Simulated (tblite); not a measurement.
Compound: C4H9NOSi2 (charge -1 and doublet state).
Structure used (GFN2-xTB), in Å, numbered top down from 1:
```xyz
17
C4H9NOSi2 angstrom
C      3.6303    0.3290    1.1533
C      2.5017    0.0262    0.2868
C      1.6459   -0.2638   -0.5357
Si    -0.0024   -0.5177   -1.3213
N     -1.5592   -0.4019   -0.5470
Si    -2.6366    0.9586   -0.1101
C     -2.0640   -1.2428    0.3595
O     -3.0278   -0.7168    1.0568
H      3.3027    0.4600    2.1907
H      4.3724   -0.4769    1.1318
H      4.1169    1.2536    0.8310
H     -0.1056    0.4094   -2.4572
H      0.0049   -1.9629   -1.7130
H     -2.3858    1.6470    1.1575
H     -2.0967    1.9688   -1.0876
H     -4.0004    0.7935   -0.6293
H     -1.7035   -2.2513    0.5228
```

The geometry is computed with GFN2-xTB (gas phase). This method treats the open shell by occupation alone, without spin polarisation.

Masses are those of the commonest isotopes; rigid-rotor values at the optimised geometry. The values belong to one conformer with, in the numbering `[CH3:1][C:2]#[C:3][SiH2:4][N:5]([SiH3:6])[CH:7][O-:8]`, C2–C3–Si4–N5 -9°, C3–Si4–N5–Si6 81°, Si4–N5–C7–O8 160°.

**Question.** What are A, B and C (cm⁻¹)?

**Answer.** Ia = 190.91, Ib = 809.53, Ic = 843.02 u·Å²; 505379 MHz·u·Å²/I gives 2647, 624.3 and 599.5 MHz, that is A = 0.08830, B = 0.02082, C = 0.02000 cm⁻¹.

**Question.** What kind of rotor is it?

**Answer.** A near-prolate asymmetric top. Ray's parameter κ = (2B − A − C)/(A − C) = -0.976; −1 is the prolate and +1 the oblate limit.

**Question.** What does the inertial defect say?

**Answer.** Not planar: Δ = Ic − Ia − Ib = -157.43 u·Å². For a rigid frame Δ = −2 Σ m c², so Σ m c² = 78.71 u·Å² lies off the ab plane: 17.87 from hydrogen and 60.84 from heavier atoms. The atom farthest from that plane is 2.26 Å away.

**Question.** Where do the levels up to J = 3 lie, in MHz?

**Answer.** Above 0(0,0):
J = 1: 1(0,1) 1224, 1(1,1) 3247, 1(1,0) 3271
J = 2: 2(0,2) 3671, 2(1,2) 5669, 2(1,1) 5744, 2(2,1) 11812, 2(2,0) 11813
J = 3: 3(0,3) 7341, 3(1,3) 9303, 3(1,2) 9452, 3(2,2) 15484, 3(2,1) 15485, 3(3,1) 25660, 3(3,0) 25660

For this open shell read J as N, the rotation without spin; fine and hyperfine splittings come on top. Its GFN2-xTB frequencies are all real (lowest 24 cm⁻¹). Whether the extra electron is bound in the gas phase wasn't checked; a finite basis holds it in any case. Zero-point vibration and centrifugal distortion are left out.

Hardware: one thread, Arm Neoverse V1 (aarch64), no GPU, shared host with 32 logical CPUs at a one-minute load of 8.9. Cost: 1.1 s wall. These figures are those of the optimisation.
